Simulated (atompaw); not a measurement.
# Plane-wave convergence, PAW (atompaw) potential for californium

atompaw 4.2.0.5 input, output lines left out:

```
Cf 98
GGA-PBE scalarrelativistic loggrid 2001 logderivrange -2 5 176
7 7 6 5 0 0
7 0 1.75
7 1 0.25
6 2 0
5 3 10
0 0 0
c
c
c
c
c
c
v
c
c
c
c
c
v
c
c
c
v
c
v
3
3.00 2.50 2.70 2.60
y
0.05
n
y
5.15
n
y
3.85
n
y
4.1
n
custom polynom2 7 10 vanderbiltortho besselshape
4 0 troulliermartins
2.50
3.00
3.00
3.00
3.00
3.00
1.85
1.85
```

The pseudo-atom Hamiltonian at the reference potential is diagonalised in spherical Bessel functions j_l(qr) that vanish at 20 bohr, with q² up to the cutoff. All-electron valence levels (Ry): 7s -0.3142, 7p -0.0808, 6d -0.0804, 5f -0.3340.

How do the lowest levels (Ry) of each channel move with the cutoff, and are there ghosts?

| cutoff (Ry) | s #1 | s #2 | s #3 | p #1 | p #2 | d #1 | d #2 | f #1 | Σ f·Δε (mRy) |
| --- | --- | --- | --- | --- | --- | --- | --- | --- | --- |
| 8 | -3.4389 | -0.3116 | -0.0160 | -0.0801 | 0.0376 | -0.0702 | 0.0432 | 0.0801 | 4145.3 |
| 25 | -23.2615 | -0.3141 | -0.0161 | -0.0806 | 0.0375 | -0.0800 | 0.0413 | -0.2671 | 668.8 |
| 50 | -30.3738 | -0.3142 | -0.0161 | -0.0806 | 0.0374 | -0.0803 | 0.0413 | -0.3231 | 108.3 |
| 100 | -32.3288 | -0.3142 | -0.0161 | -0.0806 | 0.0374 | -0.0803 | 0.0413 | -0.3314 | 25.4 |
| 180 | -32.5533 | -0.3142 | -0.0161 | -0.0806 | 0.0374 | -0.0804 | 0.0413 | -0.3336 | 4.1 |
| 400 | -32.6024 | -0.3142 | -0.0161 | -0.0806 | 0.0374 | -0.0804 | 0.0413 | -0.3340 | 0.0 |

Result: ghost state, extra bound levels that the all-electron valence spectrum of the same l lacks: s at -443.6 eV (a true bound ghost makes a file unfit for plane-wave use); 10 mRy is reached at 140 Ry and 1 mRy at 300 Ry.

The atompaw run behind this took 9.2 s on one thread (processor not recorded).
